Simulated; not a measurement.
Reactions of `O=CCBCl`.

Isolated molecules relaxed with PBE0-D4/def2-TZVP; ΔE leaves out vibrations. CCSD(T)/CBS is the MP2 limit (def2-TZVPP, def2-QZVPP) plus CCSD(T) − MP2 in def2-TZVPP, frozen cores. This one scheme is used for every species. For Ge outer-core shells are correlated without core-valence functions, which leaves a few kJ/mol of doubt a bond. Scalar relativity is left out up to krypton. Each species was taken in one conformer, which may not be the lowest.

Q: Order these by ΔE at CCSD(T)/CBS, lowest first. (An estimate is asked.)
A. `O=CCBCl` + `OCC(F)(F)F` → `FC(F)(F)COBCl` + `CC=O`
B. `O=CCBCl` + H₂ → `CC=O` + `BCl`
C. `O=CCBCl` + `CCO` → `CCOBCl` + `CC=O`
D. `O=CCBCl` + `C1C[SiH2]1` → `ClBC1C[SiH2]1` + `CC=O`
E. `O=CCBCl` + `C=C` → `C=CCC=O` + `BCl`
F. `O=CCBCl` + `[OH][GeH3]` → `ClBC[O][GeH3]` + `C=O`

A: C (-140.7 kJ/mol), A (-126.7 kJ/mol), D (-54.2 kJ/mol), B (-10.1 kJ/mol), E (+43.8 kJ/mol), F (+96.8 kJ/mol).

Largest T1 diagnostic: 0.015, for `C=O`.

Wall times of runs on species here: CCSD(T)/def2-TZVPP single point (15 runs), 0.1 s to 3 min each. They ran on 2 to 4 threads of various AMD EPYC, Arm Neoverse and Intel Xeon processors (where recorded), plus one NVIDIA H100 GPU for one of the runs. Some shared hosts and GPUs; development build.
